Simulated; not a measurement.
Values are calculated unless marked as measured or tabulated.
Neutral darmstadtium, 110 electrons, occupied as [Hg] 5f14 6p5.75 6d9 7s1 7p0.25 (fractional occupations, a model configuration).

Level of theory: scalar-relativistic Kohn-Sham, PBE, spin-polarised, spherical densities, point nucleus; open shells are filled with parallel spins first (spin-orbit coupling, left out, can overturn this in heavy ions) (a radial shooting solver on a logarithmic mesh with Libxc functionals).

Energy parts (Ry):
total: -89602.4277
kinetic: 118688.2748
electron-nucleus: -239018.9845
Hartree: 32050.2622
exchange-correlation: -1321.9802

Orbitals (lengths in bohr, moments of r in powers of bohr; <r^-3> diverges for s and p1/2; r(max) is where P^2 peaks):
orbital,occ.,eigenvalue (Ry),<r^-3>,<r^4>,r(max)
1s up,1,-13541.04,-,6.829e-08,0.005465
1s down,1,-13541.03,-,6.829e-08,0.005465
2s up,1,-2732.460,-,8.430e-06,0.03530
2s down,1,-2732.457,-,8.430e-06,0.03530
2p up,3,-2064.041,106700,0.00001010,0.03265
2p down,3,-2064.037,106700,0.00001010,0.03265
3s up,1,-727.7727,-,0.0003007,0.1021
3s down,1,-727.7704,-,0.0003007,0.1021
3p up,3,-549.3599,27870,0.0004422,0.1106
3p down,3,-549.3577,27870,0.0004422,0.1106
3d up,5,-439.9353,2504,0.0003552,0.09152
3d down,5,-439.9324,2504,0.0003552,0.09152
4s up,1,-205.3221,-,0.005647,0.2265
4s down,1,-205.3182,-,0.005647,0.2265
4p up,3,-147.7174,8023,0.009138,0.2531
4p down,3,-147.7135,8023,0.009138,0.2531
4d up,5,-106.0570,677.8,0.01113,0.2558
4d down,5,-106.0527,677.8,0.01113,0.2558
4f up,7,-66.78035,158.9,0.01027,0.2160
4f down,7,-66.77622,158.9,0.01027,0.2160
5s up,1,-51.96433,-,0.08325,0.4529
5s down,1,-51.95602,-,0.08325,0.4529
5p up,3,-32.97330,2253,0.1528,0.5187
5p down,3,-32.96576,2252,0.1527,0.5187
5d up,5,-17.96269,166.6,0.2674,0.5715
5d down,5,-17.95399,166.6,0.2670,0.5715
6s up,1,-8.89754,-,1.552,0.9071
6s down,1,-8.86616,-,1.542,0.9065
5f up,7,-4.20797,27.21,0.7529,0.6396
5f down,7,-4.19179,27.28,0.7446,0.6394
6p up,3,-3.98904,420.9,4.227,1.109
6p down,2.75,-3.93674,424.4,4.170,1.107
7s up,1,-0.68087,-,91.21,2.190
7s down,0,-0.59687,-,98.52,2.192
6d up,5,-0.52310,15.33,35.19,1.490
6d down,4,-0.44432,15.54,36.55,1.481
7p up,0.25,-0.10786,18.31,1488,3.534

The highest occupied level is 7p up at -1.468 eV. The configuration is held as typed, so some empty levels lie below it. Summed over all electrons, <r^2> = 83.91 bohr^2, which gives a Langevin (diamagnetic) susceptibility term of -66.5 x 10^-6 cm^3/mol. The density falls to 0.001 e/bohr^3 at r = 4.48 bohr.

Time and hardware: the run behind this took 0.4 s (wall time) on one thread (processor not recorded).
